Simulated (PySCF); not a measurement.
Mapped SMILES: `[SiH3:1][N:2]([SiH3:3])[SiH2:4][CH:5]([Cl:6])[Cl:7]`. Hydrogens are named by the atom that carries them.

[PySCF 2.14: NMR shieldings at PBE0/pcSseg-1/GIAO; geometry from GFN2-xTB; one computed conformer; one averaged value for each set of equivalent atoms; no solvent model; no relativistic terms]

Chemical shifts δ = σref − σ; TMS for 13C and 1H and 29Si; 15N vs NH3; HCl for 35Cl, all at this level.

```csv
atoms,nucleus,count,δ (ppm)
Si4,29Si,1,-18.0
H(Si4),1H,2,4.87
C5,13C,1,75.9
N2,15N,1,0.3
H(Si1)/H(Si3),1H,6,?
Cl6/Cl7,35Cl,2,206
H(C5),1H,1,?
Si1/Si3,29Si,2,-41.0
```

Fill in the missing shifts.

Answers


- H(C5): 5.50 ppm, hydrogen on an sp3 CH bonded to 2 Cl and Si; its carbon carries Cl, hence the downfield position
- H(Si1)/H(Si3): 4.96 ppm, hydrogen on a silicon bonded to N

Carbons that carry Cl, above all several Cl atoms, come out too deshielded, partly because spin–orbit coupling is missing. Shifts are as computed. Against solution values, carbons near 30 ppm lie about +3 ppm off and those near 130 ppm about +5 ppm; carbons on Cl a further +6 ppm. Of 1309 compounds with measured shifts, 239 miss one by over three times the rms of a fit or turn the order of signals round; such compounds aren't used in these exercises. Experimental scales use liquid or dissolved standards, which lie at an offset from isolated NH3 (liquid NH3: subtract about 20 ppm).

Run time: the PBE0/pcSseg-1 NMR shielding run behind this (16 atoms in its input) needed 68 s of wall time on one thread of Arm Neoverse N1, with a peak memory of 0.91 GiB. The host was shared with other jobs.
